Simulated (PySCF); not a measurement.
The dipole of 1,1,1,3,3,3-hexafluoro-2-propanol (`OC(C(F)(F)F)C(F)(F)F`) from its density and from atomic charges.

Coordinates (GFN2-xTB, Å) and charges (e) from the PBE0/pcSseg-1 density (PySCF):

```
atom       x       y       z  Mulliken      IAO  Hirshfeld  ESP-fitted
  O1  -0.398   1.473  -0.625   -0.4144  -0.5175    -0.2116     -0.5106
  C2  -0.078   0.434   0.234   -0.0948  +0.0043    -0.0033     -0.1679
  C3  -1.012  -0.783   0.039   +0.8107  +0.7901    +0.2484     +0.5353
  F4  -0.907  -1.653   1.043   -0.2526  -0.2703    -0.0857     -0.1775
  F5  -2.285  -0.352   0.026   -0.2775  -0.2849    -0.0895     -0.1847
  F6  -0.808  -1.438  -1.096   -0.2440  -0.2605    -0.0812     -0.1511
  C7   1.388   0.053  -0.052   +0.8247  +0.8127    +0.2530     +0.5331
  F8   1.751  -1.024   0.653   -0.2610  -0.2779    -0.0898     -0.1887
  F9   1.610  -0.211  -1.332   -0.2443  -0.2587    -0.0817     -0.1391
 F10   2.202   1.045   0.306   -0.2563  -0.2704    -0.0856     -0.1530
 H11  -1.323   1.739  -0.524   +0.2516  +0.3710    +0.1764     +0.4331
 H12  -0.138   0.718   1.300   +0.1580  +0.1622    +0.0504     +0.1710
```

What dipole does each set of charges give (1 e·Å = 4.803 D), and what does the density give?

The full density gives (-1.77, 1.40, 1.24) D, 2.58 D in size; dipole vectors point from the negative to the positive end.

```
    scheme     μx    μy    μz  size (D)  share of the full size (%)  angle to the full dipole (°)
  Mulliken  -1.02  1.08  1.79      2.32                          90                            22
       IAO  -1.78  1.94  1.95      3.28                         127                            11
 Hirshfeld  -0.89  0.76  0.59      1.31                          51                             3
ESP-fitted  -1.77  1.43  1.24      2.59                         101                             0
```

Which set comes closest?

Length of the difference vector: ESP-fitted 0.03 D, IAO 0.89 D, Mulliken 0.98 D, Hirshfeld 1.27 D. Closest: ESP-fitted. 

What is left for the Hirshfeld atoms' own dipoles?

The shares of the density sum to the whole, so what Σ q r misses lies in dipoles about the nuclei. The atomic dipoles sum to (-1.77, 1.40, 1.24) − (-0.89, 0.76, 0.59) = (-0.88, 0.64, 0.65) D, 1.27 D in size.

With the origin at the mean of the coordinates, (0.000, 0.000, -0.002) Å, which are the largest single terms, by size, of the Mulliken dipole along the direction of the full one?

C7 -3.75, F9 +2.18, H11 +1.94, F5 -1.85, F8 +1.81 D; all 12 atoms together +2.15 D. The single terms depend on the origin, their sum doesn't.

Give the size of the full dipole in other units.

2.58 D = 1.014 au = 0.536 e·Å = 8.59 × 10⁻³⁰ C·m.

Geometry: GFN2-xTB, one conformer, isolated molecule.

The values belong to the conformer `[OH:1][CH:2]([C:3]([F:4])([F:5])[F:6])[C:7]([F:8])([F:9])[F:10]`: O1–C2–C3–F4 -166°, O1–C2–C7–F8 -175°, H–O1–C2–C3 56°.

Timing: the PBE0/pcSseg-1 NMR shielding run behind this (12 atoms in its input) needed 54 s of wall time on one thread (processor not recorded).
